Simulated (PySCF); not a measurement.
Job file and geometry (Å, from PBE0-D3(BJ)/def2-SVP) of an NMR shielding run on In(SMe2)Cl3 (C[S](C)->[In]([Cl])([Cl])[Cl], C2H6Cl3InS), PySCF, GIAO wB97X-D/pcSseg-1 In:def2-TZVP NMR shielding, core potentials past Kr, else non-relativistic, gas phase; density fitting, a coarse starting grid and PySCF grid level 2 are the driver's defaults:

```
$ OMP_NUM_THREADS=1 python probes_run.py task.json out

{"job": {"kind": "nmr", "xc": "wB97X-D", "basis": {"default": "pcSseg-1", "In": "def2-TZVP"}, "pop": false}, "charge": 0, "multiplicity": 1}
In     0.655609     0.720521    -1.817365
S      0.387241     0.617360     0.798876
C      0.873977    -1.105973     1.040532
C     -1.417675     0.508823     0.826473
H      0.368859    -1.744361     0.301621
H      0.638469    -1.412240     2.068233
H      1.960317    -1.144562     0.880249
H     -1.757318    -0.250769     0.107826
H     -1.755202     0.278583     1.845560
H     -1.788761     1.496955     0.521233
Cl     2.972475     0.530280    -2.098484
Cl    -0.524372     2.705153    -2.215086
Cl    -0.582990    -1.251881    -2.237469
```

Problem. Write the output of this run.

Solution. 
```
coarse grid: 58544 points
cycle   1  E = -2047.9677605108  dE = -3.162e+01  |g| = 1.989e+00  |ddm| = 4.535e+01
cycle   2  E = -2048.0432613400  dE = -7.550e-02  |g| = 2.247e+00  |ddm| = 7.418e+00
cycle   3  E = -2048.8763317820  dE = -8.331e-01  |g| = 1.402e-01  |ddm| = 2.448e+00
cycle   4  E = -2048.8824074879  dE = -6.076e-03  |g| = 8.041e-02  |ddm| = 3.387e-01
cycle   5  E = -2048.8838768921  dE = -1.469e-03  |g| = 1.188e-02  |ddm| = 1.059e-01
cycle   6  E = -2048.8839945227  dE = -1.176e-04  |g| = 4.363e-03  |ddm| = 4.670e-02
cycle   7  E = -2048.8840090547  dE = -1.453e-05  |g| = 1.613e-03  |ddm| = 1.671e-02
cycle   8  E = -2048.8840106706  dE = -1.616e-06  |g| = 3.262e-04  |ddm| = 5.319e-03
final grid: 115680 points
cycle   9  E = -2048.8858711440  dE = -1.329e-05  |g| = 2.565e-03  |ddm| = 2.571e-02
cycle  10  E = -2048.8858714266  dE = -2.827e-07  |g| = 2.187e-03  |ddm| = 5.090e-03
cycle  11  E = -2048.8858722186  dE = -7.919e-07  |g| = 1.292e-04  |ddm| = 3.182e-03
cycle  12  E = -2048.8858722240  dE = -5.372e-09  |g| = 5.216e-05  |ddm| = 2.274e-04
cycle  13  E = -2048.8858722250  dE = -1.072e-09  |g| = 9.410e-06  |ddm| = 1.296e-04
cycle  14  E = -2048.8858722251  dE = -6.366e-11  |g| = 4.964e-06  |ddm| = 3.379e-05
converged SCF energy = -2048.8858722251

GIAO shielding tensors (ppm)
atom      isotropic    diamagn.    paramagn.     s11        s22        s33       span
  0 In         nan         nan         nan        nan        nan        nan        nan
  1 S      579.097    1059.607    -480.510    459.568    593.350    684.374    224.807
  2 C      163.667     253.889     -90.222    148.844    156.694    185.463     36.619
  3 C      163.188     254.024     -90.836    148.181    156.383    184.999     36.818
  4 H       28.436      31.435      -2.999     21.203     31.334     32.771     11.568
  5 H       29.244      29.915      -0.672     23.359     25.792     38.580     15.221
  6 H       29.168      30.411      -1.242     22.998     27.763     36.744     13.746
  7 H       28.526      31.564      -3.038     21.636     31.275     32.665     11.029
  8 H       29.242      29.961      -0.718     23.368     25.783     38.576     15.208
  9 H       28.990      30.524      -1.534     22.417     28.384     36.171     13.754
 10 Cl     978.603    1148.449    -169.846    898.627    951.620   1085.561    186.933
 11 Cl     977.669    1148.608    -170.939    894.911    954.356   1083.739    188.827
 12 Cl    1001.102    1149.307    -148.205    950.772    969.521   1083.013    132.241
```

Problem. Turn these shieldings into chemical shifts. References, each an isolated molecule treated in the same way: ³³S (σ = 493.71 ppm) vs CS2; TMS for ¹³C (σ = 184.54 ppm), ¹H (σ = 31.38 ppm); HCl for ³⁵Cl (σ = 939.37 ppm).

Solution. Averaging equivalent atoms: S 1: -85; C 2/3: 21.1; H 4/5/6/7/8/9: 2.45; Cl 10/11/12: -46 ppm. No reference was computed at this level for In. 

In is described by an effective core potential, so it has no shielding of its own here; spin–orbit effects on the atoms bonded to it, which can be large, are absent, and the values of these neighbours are rough. The averaged Cl atoms aren't alike in the static structure (σ from 978 to 1001 ppm); the average presumes fast exchange among these sites.

Size and cost of the density-fitted run: 210 basis functions, 46 s wall time on 1 thread of an Intel Xeon Platinum 8375C, shared host; peak memory 1.2 GiB.
